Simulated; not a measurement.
Results of a calculation; reference values are marked as such.
Numerical settings for neutral astatine, [Hg] 6p5. Code: a radial shooting solver on a logarithmic mesh with Libxc functionals. Model: scalar-relativistic Kohn-Sham, SCAN, spin-polarised, spherical densities, finite nucleus; open shells are filled with parallel spins first (spin-orbit coupling, left out, can overturn this in heavy ions); meta-GGA in the generalised Kohn-Sham scheme; Fermi nuclear charge, rms radius 5.5391 fm. The defaults (mesh step 0.008 in ln r, mesh end at 40 bohr or more with all orbitals vanishing there, Anderson mixing 0.5 over 9 steps, residual threshold near 1e-9 with the energy settled to 1e-9 hartree or 1e-11 of itself, here a cap of 79 iterations) give E = -22863.463 hartree and 6p at -6.455 eV in 24 iterations. Run on one thread of a shared host, so times are rough (Arm Neoverse N1): 0.62 s of CPU time, 0.62 s wall, 24 iterations on 2440 mesh points. Changes against that run (0 stands for a change within the tolerance of the run):

setting                    iterations         converged  E (mhartree)  e(6p) (meV)  CPU (s)
mesh step in ln r 0.05             19               yes         -24.7        -31.8     0.12
mesh step in ln r 0.012            22               yes        +0.054       -0.251     0.41
mesh step in ln r 0.03             17               yes         +40.9        -12.3     0.16
mesh end (bohr) 1                  12  level above zero     +4.52e+05    +1.27e+06     0.32
mesh end (bohr) 20                 25               yes        -0.163      +0.0349      0.6
residual threshold 1e-05           20               yes      -0.00179      -0.0391     0.54
residual threshold 1e-16           79                no             0            0      1.3
mixing 0.01                        79                no             0            0      1.8
linear mixing, mixing 0.2          79                no      +0.00386       -0.115      1.8
linear mixing, mixing 0.5          59               yes             0      -0.0043      1.2
mixing history 20                  25               yes             0            0     0.66
iteration cap 3                     3                no          +310         -568     0.12

Settled on a wrong energy, with an occupied level pushed above zero by the early mesh end: mesh end (bohr) 1 (+452 hartree). Apart from these: settings that end as converged yet miss the energy by more than 1 mhartree: mesh step in ln r 0.05 (-0.0247 hartree); mesh step in ln r 0.03 (+0.0409 hartree). A mesh that ends early acts as a hard wall.
